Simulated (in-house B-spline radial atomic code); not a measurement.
Ionising Bk VII (Bk6+) with different functionals

Computed with an all-electron radial atomic-structure program (B-spline basis): scalar-relativistic (spin-free X2C) Hamiltonian, Fermi nucleus of rms radius 5.81532 fm, spin-polarised at highest spin, spherical fractional occupations for the functionals, and exact exchange of hybrids averaged over the configuration. The ionisation energy is the difference of two self-consistent energies, [Rn] 5f5 → [Rn] 5f4, without Breit or QED terms; ε is the level of the shell that loses the electron (its least bound occupied spin orbital). There is no spin-orbit coupling in this Hamiltonian.

```csv
method,rung,ΔSCF (eV),-ε(5f) (eV)
PBE0,global hybrid,93.33,86.79
B3LYP,global hybrid,93.21,86.09
TPSSh,global hybrid,93.36,85.11
BHandHLYP,global hybrid,92.86,89.18
r2SCAN0,global hybrid,93.56,87.06
B97-1,global hybrid,93.27,86.26
HSE06,range-separated hybrid,93.30,86.34
wB97X,range-separated hybrid,93.16,89.17
CAM-B3LYP,range-separated hybrid,93.12,88.03
LC-wPBE,range-separated hybrid,93.29,89.34
```

Q: Among the functionals, which spreads more, the ΔSCF values or the orbital energies?

A: The orbital energies: ΔSCF values span about 0.69 eV and the orbital energies 4.22 eV; here energy differences depend much less on the functional than eigenvalues do.

Q: How do they compare with the NIST value?

A: NIST lists 90 eV ± 2 (tabulated theory, ground level to ground level). Errors run from +2.86 to +3.56 eV; all lie within about twice that uncertainty, so the table can't rank the methods.

Timing: 10 timed runs behind this took 0.93 to 4 s of wall time each (median 1.2 s), on one thread (processor not recorded).
